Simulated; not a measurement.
`[BH2][Zn][F]` + `N=C(F)S` → `B/N=C(/F)S` + `[F][ZnH]` at 500 K and 1 bar (cleavage of the B–Zn bond).

Isolated molecules relaxed with PBE0-D4/def2-TZVP; ΔE leaves out vibrations. CCSD(T)/CBS adds triple-zeta CCSD(T) − MP2 to the extrapolated MP2 energy (def2 sets, frozen cores). Scalar relativity is left out up to krypton. Each species was taken in one conformer, which may not be the lowest.

| species | CCSD(T)/CBS energy (Eh) | H − E (kJ/mol) | S (J/(mol·K)) |
| --- | --- | --- | --- |
| `[BH2][Zn][F]` | -1904.16040 | 85.3 | 319.7 |
| `N=C(F)S` | -591.49692 | 116.7 | 326.3 |
| `B/N=C(/F)S` | -616.91068 | 155.6 | 381.0 |
| `[F][ZnH]` | -1878.79355 | 41.6 | 257.8 |

H − E and S are ideal-gas, rigid-rotor, harmonic terms from PBE0-D4/def2-TZVP, for one conformer and one mirror image of each species. 1 Eh = 2625.50 kJ/mol, R = 8.31446 J/(mol·K).

Problem. By hand: ΔE, ΔH, ΔS and ΔG.

Solution. ΔE = (-616.91068) + (-1878.79355) − (-1904.16040) − (-591.49692) = -0.04691 Eh = -123.2 kJ/mol. Δ(H − E) = 155.6 + 41.6 − 85.3 − 116.7 = -4.8, so ΔH = -128.0 kJ/mol. ΔS = 381.0 + 257.8 − 319.7 − 326.3 = -7.2 J/(mol·K). ΔG = -128.0 − 500 × (-7.2)/1000 = -124.4 kJ/mol.

Problem. By hand: the equilibrium constant, and the temperature at which ΔG would vanish if ΔH and ΔS stayed fixed.

Solution. log₁₀ K = −ΔG/(RT ln 10) = 13.0. ΔG = 0 at ΔH/ΔS = 17778 K, far beyond where these terms or the molecules hold.

The number of gas molecules stays the same, so ΔS is small and ΔH decides. A doubt of 5 kJ/mol in ΔE shifts log₁₀ K by 0.5 here. Other conformers and mirror images would add mixing entropy, several J/(mol·K) or more a flexible species. These are equilibria of isolated gas molecules and say nothing of rates. Largest T1 diagnostic: 0.018 (customary marks: 0.02 for closed shells, 0.045 for open ones).

Wall times of runs on species here (3 to 8 atoms): PBE0-D4/def2-TZVP relaxation (4 runs), 4.9 to 40 s each; PBE0-D4/def2-TZVP vibrational analysis (4 runs), 9.5 s to 1.8 min each. They ran on 2 threads of AMD EPYC 7R13 or Arm Neoverse V2 (where recorded). Some hosts were shared, and the program was a development build.
